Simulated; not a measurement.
Spin states of NiH, started linear. Each multiplicity (2, 4) was relaxed separately from this start (or a copy with other small noise):

```xyz
2

Ni    -0.0368    -0.0080    -0.8094
H      0.0368     0.0080     0.8094
```

Charge 0. Energies are electronic, without zero-point terms. Only these multiplicities were tried. The multiplicity alone is fixed; the spatial state is the one that the search reached.

Which multiplicity is lowest with PBE0/def2-TZVP (unrestricted), and by how much?

Doublet < quartet. The doublet lies lowest; the quartet follows 33.3 kcal/mol above it.

```csv
state,ΔE (kcal/mol),<S²>,point group,bonding,Hessian
doublet,0.0,0.76,C∞v,same bonds,minimum
quartet,33.3,3.75,C∞v,same bonds,minimum
```

- doublet: Bond lengths (Å): Ni1–H2 1.473.
- quartet: Distances (Å): Ni1–H2 1.592.
